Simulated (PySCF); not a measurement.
Isomers of C6H13NO2Si, mass 159.072 u with the commonest isotopes. Method used: PBE0/pcSseg-1 in PySCF (dipole) on a GFN2-xTB geometry, gas phase. One conformer each, none proved a minimum here; rigid rotors.

Task: Order these by rotational constant C, smallest first.
A. `[CH3:1][CH2:2][C@@:3]1(/[CH:4]=[N:5]/[CH3:6])[CH2:7][O:8][SiH2:9][O:10]1` with C1–C2–C3–C4 57°, C2–C3–C4–N5 72°, C2–C3–C7–O8 141°, C3–C7–O8–Si9 -17°, C7–O8–Si9–O10 6°, O8–Si9–O10–C3 8°
B. `[CH2:1]=[N:2][SiH2:3][C@H:4]([CH3:5])[CH2:6][C:7](=[O:8])[O:9][CH3:10]` with C1–N2–Si3–C4 -118°, N2–Si3–C4–C5 -155°, Si3–C4–C6–C7 -56°, C4–C6–C7–O8 96°, C6–C7–O9–C10 176°
C. `[CH2:1]=[CH:2][CH2:3][NH:4][C:5](=[O:6])[C@H:7]([CH3:8])[O:9][SiH3:10]` with C1–C2–C3–N4 8°, C2–C3–N4–C5 -110°, C3–N4–C5–O6 -5°, N4–C5–C7–C8 -77°, C5–C7–O9–Si10 23°
D. `[CH3:1][SiH2:2][C@H:3]([O:4][CH:5]1[CH2:6][CH2:7]1)[C:8]([NH2:9])=[O:10]` with C1–Si2–C3–O4 179°, Si2–C3–O4–C5 154°, C3–O4–C5–C6 -152°, Si2–C3–C8–N9 96°, C3–C8–N9–H 2° and -177°
E. `[CH3:1][C@@H:2]([SiH3:3])[C@@:4]([CH3:5])([CH:6]=[O:7])[C:8]([NH2:9])=[O:10]` with C1–C2–C4–C5 46°, C2–C4–C6–O7 179°, C2–C4–C8–N9 169°, C4–C8–N9–H 173° and 17°

Result: C (540.5 MHz), D (588.4 MHz), B (683.2 MHz), A (696.9 MHz), E (908.6 MHz).

Task: Order these by out-of-plane moment Σ m c² = (Ia + Ib − Ic)/2, largest first.
A. `[CH2:1]=[N:2][SiH2:3][C@H:4]([CH3:5])[CH2:6][C:7](=[O:8])[O:9][CH3:10]` with C1–N2–Si3–C4 -118°, N2–Si3–C4–C5 -155°, Si3–C4–C6–C7 -56°, C4–C6–C7–O8 96°, C6–C7–O9–C10 176°
B. `[CH3:1][SiH2:2][C@H:3]([O:4][CH:5]1[CH2:6][CH2:7]1)[C:8]([NH2:9])=[O:10]` with C1–Si2–C3–O4 179°, Si2–C3–O4–C5 154°, C3–O4–C5–C6 -152°, Si2–C3–C8–N9 96°, C3–C8–N9–H 2° and -177°
C. `[CH2:1]=[CH:2][CH2:3][NH:4][C:5](=[O:6])[C@H:7]([CH3:8])[O:9][SiH3:10]` with C1–C2–C3–N4 8°, C2–C3–N4–C5 -110°, C3–N4–C5–O6 -5°, N4–C5–C7–C8 -77°, C5–C7–O9–Si10 23°
D. `[CH3:1][C@@H:2]([SiH3:3])[C@@:4]([CH3:5])([CH:6]=[O:7])[C:8]([NH2:9])=[O:10]` with C1–C2–C4–C5 46°, C2–C4–C6–O7 179°, C2–C4–C8–N9 169°, C4–C8–N9–H 173° and 17°
E. `[CH3:1][CH2:2][C@@:3]1(/[CH:4]=[N:5]/[CH3:6])[CH2:7][O:8][SiH2:9][O:10]1` with C1–C2–C3–C4 57°, C2–C3–C4–N5 72°, C2–C3–C7–O8 141°, C3–C7–O8–Si9 -17°, C7–O8–Si9–O10 6°, O8–Si9–O10–C3 8°
F. `[CH3:1][C:2](=[O:3])[NH:4][SiH:5]1[CH2:6][CH2:7][O:8][CH2:9][CH2:10]1` with C1–C2–N4–Si5 -178°, C2–N4–Si5–C6 178°, N4–Si5–C6–C7 163°, Si5–C6–C7–O8 -58°, C6–C7–O8–C9 74°, C7–O8–C9–C10 -72°

Result: D (157.31 u·Å²), E (85.38 u·Å²), B (74.18 u·Å²), A (69.06 u·Å²), C (59.41 u·Å²), F (36.82 u·Å²).

Task: Order these by dipole moment, smallest first.
A. `[CH3:1][CH2:2][C@@:3]1(/[CH:4]=[N:5]/[CH3:6])[CH2:7][O:8][SiH2:9][O:10]1` with C1–C2–C3–C4 57°, C2–C3–C4–N5 72°, C2–C3–C7–O8 141°, C3–C7–O8–Si9 -17°, C7–O8–Si9–O10 6°, O8–Si9–O10–C3 8°
B. `[CH2:1]=[CH:2][CH2:3][NH:4][C:5](=[O:6])[C@H:7]([CH3:8])[O:9][SiH3:10]` with C1–C2–C3–N4 8°, C2–C3–N4–C5 -110°, C3–N4–C5–O6 -5°, N4–C5–C7–C8 -77°, C5–C7–O9–Si10 23°
C. `[CH3:1][C@@H:2]([SiH3:3])[C@@:4]([CH3:5])([CH:6]=[O:7])[C:8]([NH2:9])=[O:10]` with C1–C2–C4–C5 46°, C2–C4–C6–O7 179°, C2–C4–C8–N9 169°, C4–C8–N9–H 173° and 17°
D. `[CH2:1]=[N:2][SiH2:3][C@H:4]([CH3:5])[CH2:6][C:7](=[O:8])[O:9][CH3:10]` with C1–N2–Si3–C4 -118°, N2–Si3–C4–C5 -155°, Si3–C4–C6–C7 -56°, C4–C6–C7–O8 96°, C6–C7–O9–C10 176°
E. `[CH3:1][SiH2:2][C@H:3]([O:4][CH:5]1[CH2:6][CH2:7]1)[C:8]([NH2:9])=[O:10]` with C1–Si2–C3–O4 179°, Si2–C3–O4–C5 154°, C3–O4–C5–C6 -152°, Si2–C3–C8–N9 96°, C3–C8–N9–H 2° and -177°
F. `[CH3:1][C:2](=[O:3])[NH:4][SiH:5]1[CH2:6][CH2:7][O:8][CH2:9][CH2:10]1` with C1–C2–N4–Si5 -178°, C2–N4–Si5–C6 178°, N4–Si5–C6–C7 163°, Si5–C6–C7–O8 -58°, C6–C7–O8–C9 74°, C7–O8–C9–C10 -72°

Result: A (1.23 D), D (1.36 D), E (2.53 D), C (3.13 D), F (3.29 D), B (5.09 D).

```csv
SMILES,point group,Ia (u·Å²),Ib (u·Å²),Ic (u·Å²),κ,μa (D),μb (D),μc (D)
C[SiH2][C@H](OC1CC1)C(N)=O,C1,314.94,692.26,858.85,-0.72,2.08,0.34,1.40
CC[C@@]1(/C=N/C)CO[SiH2]O1,C1,327.70,568.30,725.23,-0.54,0.88,0.27,0.83
C[C@@H]([SiH3])[C@@](C)(C=O)C(N)=O,C1,332.31,538.54,556.23,-0.90,2.15,1.82,1.36
C=CCNC(=O)[C@H](C)O[SiH3],C1,217.91,835.99,935.09,-0.93,4.48,1.85,1.56
C=N[SiH2][C@H](C)CC(=O)OC,C1,359.23,518.64,739.75,-0.20,1.01,0.72,0.56
CC(=O)N[SiH]1CCOCC1,C1,181.86,808.47,916.70,-0.93,1.40,2.76,1.13
```

Cost: 6 timed runs behind this (PBE0/pcSseg-1 NMR shielding; inputs of 23 atoms) took 65 s to 2.7 min of wall time each (median 90 s), on one thread of various Arm Neoverse and Intel Xeon processors. The hosts were shared with other jobs, which can slow a run.
